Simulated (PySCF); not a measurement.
A side-by-side comparison of computed properties.

First species: C₆H₆O₂P₂.
Z-matrix (Å and degrees, GFN2-xTB geometry), rows numbered from 1:
```
C 
O   1  1.4195
C   2  1.3391  1  116.19
O   3  1.2063  2  123.10  1     0.44
C   3  1.4977  2  112.95  1  -179.75
C   5  1.3867  3  118.93  2     2.61
P   6  1.7335  5  128.03  3   179.60
C   7  1.7296  6  102.94  5     0.05
P   8  1.7307  7  131.72  6     0.11
C   5  1.3878  3  114.88  2  -177.59
H   1  1.0920  2  110.25  3    71.49
H   1  1.0917  2  110.37  3   -48.72
H   1  1.0871  2  106.17  3  -168.87
H   6  1.0826  5  116.85  3    -0.28
H   8  1.0867  7  114.12  6  -179.97
H  10  1.0848  5  115.51  3     0.23
```

Second species: C₃H₁₂ClNOSi₃.
InChI=1S/C3H12ClNOSi3/c1-3(4)2-6-9-5(7)8/h1-2,9H2,7-8H3

Levels: PBE0/pcSseg-1 for dipole moment, HOMO energy, LUMO energy and HOMO–LUMO gap; GFN2-xTB for rotational constant A and rotational constant C. Geometries: GFN2-xTB. Each species is one conformer at its optimised geometry, gas phase, non-relativistic unless stated; the electronic structure was computed with PySCF and density fitting.

The conformers computed, where there is a choice (atom-mapped SMILES and torsion angles):
- `[CH3:1][O:2][C:3](=[O:4])[c:5]1[cH:6][p:7][cH:8][p:9][cH:10]1`: C1–O2–C3–O4 0°, O2–C3–C5–C6 3°
- `[CH2:1]=[C:2]([Cl:3])[CH2:4][O:5][SiH2:6][N:7]([SiH3:8])[SiH3:9]`: C1–C2–C4–O5 127°, C2–C4–O5–Si6 -61°, C4–O5–Si6–N7 176°, O5–Si6–N7–Si8 174°

```
             property   column X   column Y
        dipole moment     2.09 D     2.22 D
          HOMO energy   -7.55 eV   -7.39 eV
          LUMO energy   -2.39 eV   -0.55 eV
        HOMO–LUMO gap    5.16 eV    6.84 eV
rotational constant A  1.992 GHz  1.543 GHz
rotational constant C  0.473 GHz  0.402 GHz
```

Task: Which column belongs to which species?

Result: Column X is the first species and column Y the second. The first has 16 atoms and 88 electrons, the second 21 and 104.

Task: How does each property change from the first species to the second?

Result: dipole moment +0.13 D; HOMO energy +0.16 eV; LUMO energy +1.84 eV; HOMO–LUMO gap +1.68 eV; rotational constant A -0.449 GHz; rotational constant C -0.071 GHz.

On the first: In atomic units the dipole is 0.82 e·bohr (1 au = 2.5417 D).

On the second: A dipole of 2.22 D is allowed in C1, and pure rotational transitions are dipole-allowed. The dipole equals about 7.4 × 10⁻³⁰ C·m (1 D = 3.33564 × 10⁻³⁰ C·m).

Cost: of two timed runs behind this (PBE0/pcSseg-1 NMR shielding; inputs of 16 to 21 atoms), the shorter took 57 s of wall time and the longer 58 s, on one thread of Arm Neoverse V1. The hosts were shared with other jobs.
